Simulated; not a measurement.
Species: the phosphorus ion P+. Configuration: [He] 2s2 2p5 3s2 3p3 (not the ground configuration). Method: non-relativistic Kohn-Sham, B86b exchange with PBE correlation, spin-unpolarised, spherical densities, point nucleus; computed with a radial shooting solver on a logarithmic mesh with Libxc functionals.

Local quantities along the radius. ELF = 1/(1 + alpha^2) is the electron localisation function; alpha = (tau - tau_W)/tau_unif compares the Pauli kinetic energy density with that of the uniform gas.

```
   r/bohr * ELF (the largest magnitude, 1, reaches the edge; | marks zero)
 0.005608 |                                                      *
 0.006374 |                                                      *
 0.007245 |                                                      *
   0.0083 |                                                      *
 0.009433 |                                                      *
  0.01072 |                                                      *
  0.01219 |                                                      *
  0.01396 |                                                      *
  0.01587 |                                                      *
  0.01803 |                                                      *
   0.0205 |                                                      *
  0.02348 |                                                      *
  0.02669 |                                                      *
  0.03033 |                                                      *
  0.03448 |                                                      *
   0.0395 |                                                      *
  0.04489 |                                                      *
  0.05102 |                                                      *
  0.05799 |                                                      *
  0.06591 |                                                     *
  0.07551 |                                                     *
  0.08582 |                                                   *
  0.09754 |                                               *
   0.1109 |                                       *
    0.127 |                           *
   0.1444 |                 *
   0.1641 |           *
   0.1865 |          *
   0.2136 |             *
   0.2428 |                     *
    0.276 |                               *
   0.3136 |                                       *
   0.3593 |                                           *
   0.4084 |                                              *
   0.4642 |                                              *
   0.5276 |                                            *
   0.6044 |                                      *
   0.6869 |                         *
   0.7807 |          *
   0.8874 |    *
    1.009 |    *
    1.155 |             *
    1.313 |                               *
    1.493 |                                           *
    1.696 |                                              *
    1.944 |                                              *
    2.209 |                                            *
    2.511 |                                       *
    2.853 |                               *
    3.269 |                   *
    3.715 |         *
    4.223 |   *
    4.799 |*
    5.499 *
    6.249 *
    7.103 *
```

On this mesh the ELF has minima near r = 0.19, 0.89 bohr, which separate the shells, and maxima near 0.46 (0.85), 1.7 (0.85).

The run behind this took 0.15 s of wall time on one thread of Intel Xeon Platinum 8259CL. The host was shared with other jobs.
